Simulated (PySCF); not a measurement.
This PySCF input asks for the NMR shieldings of SMILES C=C(C)[SiH]1N[SiH2]N1, C3H10N2Si2; the geometry comes from GFN2-xTB.

```python
import basis_set_exchange as bse
import numpy as np
from pyscf import gto, dft
from pyscf.prop import nmr

atoms = """
C    -2.488234    0.877521    0.401823
C    -1.380518    0.159939    0.289506
C    -1.407642   -1.336943    0.299607
Si    0.309535    0.970148    0.114029
N     1.273280    0.357730   -1.204076
Si    2.563435   -0.290913   -0.237089
N     1.562915    0.237589    1.080314
H    -3.464741    0.425696    0.501127
H    -2.467161    1.954393    0.399950
H    -2.426369   -1.721788    0.315901
H    -0.874788   -1.704757    1.175322
H    -0.890216   -1.721995   -0.577180
H     0.257228    2.430182    0.200738
H     1.188054    0.471207   -2.196108
H     3.830736    0.423814   -0.360070
H     2.695713   -1.742286   -0.336366
H     1.711775    0.222492    2.071043
"""
names = dict.fromkeys(["C", "Si", "N", "H"], "pcSseg-1")
basis = {el: gto.basis.parse(bse.get_basis(n, elements=[el], fmt="nwchem")) for el, n in names.items()}
mol = gto.M(atom=atoms, basis=basis, charge=0, verbose=0)
mf = dft.RKS(mol, xc="PBE0")
mf.grids.level = 2
mf.grids.alignment = dft.numint.BLKSIZE   # the property module wants whole blocks of grid points
mf.conv_tol = 1e-9
mf.kernel()

calc = nmr.RKS(mf)   # GIAO
C = mf.mo_coeff
Co = C[:, mf.mo_occ > 0]
resp = mf.gen_response(singlet=True, hermi=2)
def vind(x):   # induced exchange potential for any number of trial vectors
    d = np.einsum("pi,xij,qj->xpq", C, 2 * x.reshape(-1, C.shape[1], Co.shape[1]), Co, optimize=True)
    return np.einsum("xpq,pi,qj->xij", resp(d - d.transpose(0, 2, 1)), C, Co, optimize=True).ravel()
mo1, _ = nmr.rhf.solve_mo1(calc, with_cphf=vind)
sigma = calc.kernel(mo1)
for i, s in enumerate(sigma):   # ppm
    print("%2d %-2s %9.2f" % (i, mol.atom_pure_symbol(i), np.trace(s) / 3))
```

Task: What are the results?

Result: 
```
 0 C      52.57
 1 C      28.65
 2 C     163.21
 3 Si    356.23
 4 N     246.97
 5 Si    368.71
 6 N     247.19
 7 H      25.64
 8 H      25.99
 9 H      29.95
10 H      29.33
11 H      29.23
12 H      25.86
13 H      31.93
14 H      25.84
15 H      25.83
16 H      31.93
```

These numbers come from an equivalent density-fitted implementation of the same equations, which agrees with the script to about 0.01 ppm for H and up to a few tenths of a ppm for heavy atoms, so last digits may differ.

Size and cost of the density-fitted run: 183 basis functions, 52 s wall time on 1 thread of an Arm Neoverse N1, shared host; peak memory 0.76 GiB.
